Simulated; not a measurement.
Delta-SCF ionisation energy (eV) across the periodic table, ions of charge +3 in their NIST ground configurations, period by period with the f blocks last; some elements are not shown. Method: Dirac Kohn-Sham, PBE, spin-unpolarised, spherical densities, finite nucleus; open shells fill j = l - 1/2 first; Fermi nuclear charge, rms radius of each element as measured or else 0.836 A^(1/3) + 0.57 fm; computed with a radial shooting solver on a logarithmic mesh with Libxc functionals.

B 265.52  C 63.884  N 77.819  O 76.946  F 85.858  Ne 94.549
Mg 112.14  Al 120.98  Si 45.152  P 52.006  S 46.886  Cl 52.351  Ar 57.516
K 62.884  Ca 68.273  Sc 73.700  Ti 43.322  V 45.914  Cr 48.405  Mn 50.811  Fe 52.966  Co 55.214  Ni 57.403  Cu 59.539  Zn 61.628  Ga 63.672  Ge 46.341  As 50.647  Se 42.586  Br 46.462  Kr 49.398
Rb 53.122  Sr 56.835  Zr 34.325  Nb 37.020  Mo 39.626  Tc 42.164  Ru 44.236  Rh 46.651  Pd 49.029  Ag 51.378  Cd 53.701  In 56.004  Sn 41.122  Sb 44.290  Te 37.334  I 40.318  Xe 41.567
Cs 44.381  Ba 47.169  Lu 45.886  Hf 33.246  Ta 35.434  W 37.607  Re 39.759  Os 40.628  Ir 42.701  Pt 44.750  Au 46.780  Hg 48.793  Tl 50.792  Pb 42.674  Bi 45.372  Po 37.308  At 39.900  Rn 37.721
Fr 40.105  Ra 42.453  Lr 44.577  Rf 31.954  Db 33.423  Sg 35.337  Bh 37.232  Hs 37.507
La 49.942  Ce 37.891  Pr 39.139  Nd 40.244  Pm 41.228  Sm 42.110  Eu 42.901  Gd 42.851  Tb 43.464  Dy 44.009  Ho 44.492  Er 44.917  Tm 45.289  Yb 45.611
Ac 44.773  Th 29.403  Pa 31.156  U 32.784  Np 34.312  Pu 35.757  Am 37.132  Cm 37.034  Bk 38.250  Cf 39.414  Es 40.530  Fm 41.602  Md 42.632  No 43.623

Spin polarisation and multiplet splitting are left out, so open shells lie too high by an amount that depends on their filling.

Time and hardware: 204 timed runs behind this needed 0.02 to 2.9 s of wall time each (median 0.12 s), on one thread (processor not recorded).
